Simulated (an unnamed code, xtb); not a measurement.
## C5H5FO3: 7 structures ranked

7 gas-phase structures of C5H5FO3, from a drawn sample of its isomers (lower ones may exist). Each was relaxed with GFN2-xTB; where two conformers were screened, the lower at r2SCAN-D4/def2-SVP//GFN2-xTB is listed:

A. `O=COC1=CO[C@H](F)C1`, a singlet
B. `CO[C@@H]1C(=O)OC=C1F`, a singlet
C. `CO/C(F)=C1/COC1=O`, a singlet
D. `O=C(O)C1=C(F)CCO1`, a singlet
E. `O=CC1=CCO[C@H](F)O1`, a singlet
F. `O=C/C=C(/F)CC(=O)O`, a singlet
G. `C=C(F)[C@@H]1COC(=O)O1`, a singlet

Task: Estimate their order in r2SCAN-D4/def2-SVP//GFN2-xTB energy at these geometries, lowest first.

Result: Calculated order at r2SCAN-D4/def2-SVP//GFN2-xTB: F (0.0), G (3.6), D (8.3), A (13.0), E (16.0), C (26.6), B (28.6) kcal/mol.

Energies above the lowest of each column, in kcal/mol; the last columns are at r2SCAN-D4/def2-SVP geometries and were run for some of them only (a dash: not run or not comparable):

| structure | GFN2-xTB | HF/STO-3G | r2SCAN-D4/def2-SVP//GFN2-xTB | r2SCAN-D4/def2-SVP | CCSD(T)/def2-SVP + ΔMP2/def2-TZVPP |
| --- | --- | --- | --- | --- | --- |
| F | 23.2 | 38.8 | 0.0 | 0.0 | 0.0 |
| G | 0.0 | 0.0 | 3.6 | 3.6 | 2.1 |
| D | 10.7 | 7.9 | 8.3 | 8.8 | 9.6 |
| A | 8.7 | 9.9 | 13.0 | 13.3 | – |
| E | 17.2 | 11.6 | 16.0 | 16.5 | – |
| C | 26.5 | 26.0 | 26.6 | – | – |
| B | 21.9 | 13.1 | 28.6 | – | – |

CCSD(T)/def2-SVP + ΔMP2/def2-TZVPP puts F lowest of those it was run on; GFN2-xTB picks G, HF/STO-3G picks G. Flexible structures stand in one conformer each, not always the lowest. Frequencies (GFN2-xTB) were run for D, F, G alone. The ΔMP2 step shifts differences by up to 3.4 kcal/mol, which makes them less sure. ΔMP2 is the change of the MP2 energy from the smaller to the larger basis.

Over these structures GFN2-xTB departs from r2SCAN-D4/def2-SVP//GFN2-xTB by 6.3 kcal/mol on average once a common shift is removed. The r2SCAN-D4/def2-SVP//GFN2-xTB energy: about 2.1 s on a shared host (unnamed code, xtb 6.7.1).

Hardware for the timed runs behind this: 4 threads of Arm Neoverse V1. The machines were shared, and the unnamed code was a development build.
